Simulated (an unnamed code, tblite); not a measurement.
Cost and result up the ladder for [Cu(C2H2)2]+ (C4H4Cu⁺) (9 atoms). Total charge 1; singlet. Geometry: B3LYP-D4/def2-SVP.

```xyz
9

Cu   -0.0002    0.0003    0.0000
C    -1.2103   -0.3990    1.6757
C    -0.4823   -1.3750    1.5192
H    -1.9190    0.3724    1.9534
H     0.0768   -2.3034    1.5240
C     1.2708    1.1391   -1.2327
C     0.4219    0.6350   -1.9623
H     2.0848    1.6564   -0.7385
H    -0.2425    0.2743   -2.7388
```

The unnamed code on 4 threads of INTEL XEON PLATINUM 8581C on a shared host; xTB runs through tblite. Times are rough, summed over both states, and most runs start from the orbitals of an earlier one. No level here is sound enough to serve as a yardstick. The other state is a doublet.

The xTB rows come from tblite. HOMO above LUMO, or a gap near zero within one spin, warns that the state may not be the lowest or that an electron is smeared out.

Raw xTB energies of ions are shifted by several eV.

```tsv
level	functions	wall time	vertical IE (eV)	remarks
GFN1-xTB	33	–	19.70	–
GFN2-xTB	29	–	20.18	–
PBE-D4/def2-TZVP	193	5.4 s	15.44	gap within one spin near zero (+2 doublet)
r2SCAN-D4/def2-TZVP	193	11 s	15.44	–
```
